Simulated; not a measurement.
All-electron atom: As2+ in [Ar] 3d10 4p1 4f2 (not the ground configuration).

Calculated with a radial shooting solver on a logarithmic mesh with Libxc functionals: Dirac Kohn-Sham, BLYP, spin-unpolarised, spherical densities, finite nucleus; open shells are shared between the two j in proportion to 2j + 1; Fermi nuclear charge, rms radius 4.0968 fm.

Energy parts (hartree):
| part | energy |
|---|---|
| total | -2257.86520 |
| kinetic | 2308.90826 |
| electron-nucleus | -5408.47777 |
| Hartree | 924.70165 |
| exchange-correlation | -82.99734 |

Orbitals (lengths in bohr, moments of r in powers of bohr; <r^-3> diverges for s and p1/2; r(max) is where P^2 peaks):
orbital,occ.,eigenvalue (hartree),r(max),<r^2>,<r^4>,<r^-3>
1s1/2,2,-432.1175,0.02973,0.002786,0.00001998,-
2s1/2,2,-56.05187,0.1701,0.04842,0.004067,-
2p1/2,2,-50.24513,0.1341,0.03744,0.002834,-
2p3/2,4,-48.89979,0.1372,0.03892,0.003038,1065
3s1/2,2,-8.39509,0.5216,0.4115,0.2713,-
3p1/2,2,-6.44244,0.5149,0.4351,0.3244,-
3p3/2,4,-6.25685,0.5234,0.4501,0.3470,148.2
3d3/2,4,-2.90836,0.4737,0.5512,0.6745,17.59
3d5/2,6,-2.88106,0.4765,0.5582,0.6916,17.07
4s1/2,0,-1.66077,1.495,3.216,15.60,-
4p1/2,0.333333,-1.22344,1.671,4.163,26.82,-
4p3/2,0.666667,-1.20342,1.695,4.271,28.18,16.13
4d3/2,0,-0.61307,2.342,8.577,118.2,1.300
4d5/2,0,-0.61108,2.351,8.630,119.6,1.272
4f5/2,0.857143,-0.26592,4.052,24.71,966.4,0.02756
4f7/2,1.14286,-0.26590,4.052,24.72,966.6,0.02755
5p1/2,0,-0.44379,4.135,21.23,637.2,-
5p3/2,0,-0.43885,4.176,21.62,660.3,3.994

The highest occupied level is 4f7/2 at -7.236 eV. The configuration is held as typed, so some empty levels lie below it. The electron density at the nucleus is 3.553e+04 e/bohr^3.

Run on one thread of a shared host, so times are rough (Arm Neoverse N1): 0.18 s of CPU time, 0.18 s wall, 16 iterations on 2254 mesh points.
